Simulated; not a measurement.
Task: The mean radii <r> (bohr) of the occupied orbitals of an atom or ion are listed with their occupations. Calculated with a radial shooting solver on a logarithmic mesh with Libxc functionals: scalar-relativistic Kohn-Sham, r2SCAN, spin-polarised, spherical densities, finite nucleus; meta-GGA in the generalised Kohn-Sham scheme; Fermi nuclear charge, rms radius of each element as measured or else 0.836 A^(1/3) + 0.57 fm.

| orbital | occ. | <r> |
|---|---|---|
| 1s down | 1 | 0.01161 |
| 1s up | 1 | 0.01161 |
| 2s down | 1 | 0.04868 |
| 2s up | 1 | 0.04868 |
| 2p down | 3 | 0.04691 |
| 2p up | 3 | 0.04691 |
| 3s down | 1 | 0.1260 |
| 3s up | 1 | 0.1260 |
| 3p down | 3 | 0.1328 |
| 3p up | 3 | 0.1328 |
| 3d down | 5 | 0.1216 |
| 3d up | 5 | 0.1216 |
| 4s down | 1 | 0.2701 |
| 4s up | 1 | 0.2701 |
| 4p down | 3 | 0.2955 |
| 4p up | 3 | 0.2955 |
| 4d down | 5 | 0.3054 |
| 4d up | 5 | 0.3054 |
| 4f down | 7 | 0.2946 |
| 4f up | 7 | 0.2946 |
| 5s down | 1 | 0.5476 |
| 5s up | 1 | 0.5476 |
| 5p down | 3 | 0.6224 |
| 5p up | 3 | 0.6224 |
| 5d down | 5 | 0.7168 |
| 5d up | 5 | 0.7168 |
| 6s down | 1 | 1.211 |
| 6s up | 1 | 1.211 |
| 6p down | 3 | 1.546 |
| 6p up | 3 | 1.546 |
| 5f up | 7 | 1.044 |
| 5f down | 7 | 1.044 |
| 6f up | 1 | 8.967 |

Name the element and its charge. Open shells, if any, are filled with parallel spins first.

Result: Z = 102, nobelium, charge +1: No+ in [Rn] 5f14 6f1. The 1s radius gives Z: for a bare nucleus <r> = (2 gamma + 1)/(2Z) with gamma = sqrt(1 - (Z/c)^2), 0.01145 bohr for Z = 102, and screening makes it slightly larger (0.01161 here). The occupations add up to 101, and the charge is Z minus that.

The run behind this needed 0.7 s of wall time on one thread (processor not recorded).
